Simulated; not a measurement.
Harmonic frequencies (cm⁻¹) at PBE0-D4/def2-TZVP from the program: 125, 144, 167, 209, 233, 412, 617, 664, 694, 728, 815, 851, 932, 1266, 1446, 1450, 2194, 3066, 3162, 3164, 3893.

Each molecule was computed in one conformer, which needn't be the lowest.

**Question.** Which molecule is it?
A. `C#[C][GeH2][C]#C`
B. `[OH][GeH2][CH2]Cl`
C. `[F][GeH]([Cl])[O][SiH3]`
D. `[CH3][GeH]([OH])[Cl]`

**Answer.** D.

Wall times of runs on species here: PBE0-D4/def2-TZVP vibrational analysis (4 runs), 1.8 to 2.5 min each. They ran on 4 threads of Arm Neoverse V1 or Arm Neoverse V2 (where recorded). Some shared hosts; development build.
